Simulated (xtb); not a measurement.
H4F2Ga2, singlet, from a rough starting geometry (GFN-xTB shapes and energies of metal compounds can be far from the true ones).

Input for xtb:
```
$ xtb mol.xyz --gfn 2 --opt vtight --json

# file mol.xyz
8

Ga     1.56805845    -0.03625099     0.00653082
Ga    -1.55477458    -0.00139469     0.00293855
F     -0.05413909     1.24011586     0.05214683
H      2.14088730     0.01528173     1.48341627
H      2.13163505    -0.01781641    -1.42442410
F      0.00869957    -1.22675936     0.00408783
H     -2.22915732    -0.07308641     1.48839758
H     -2.17864436    -0.02262735    -1.40516960
```

Problem. What does this run give for the HOMO-LUMO gap, dipole moment, total energy at the end of the optimisation?

Solution. 
| Quantity | Value |
|---|---|
| HOMO-LUMO gap | 6.30 eV |
| dipole moment | 0.00 D |
| total energy at the end of the optimisation | -14.0439 Eh |
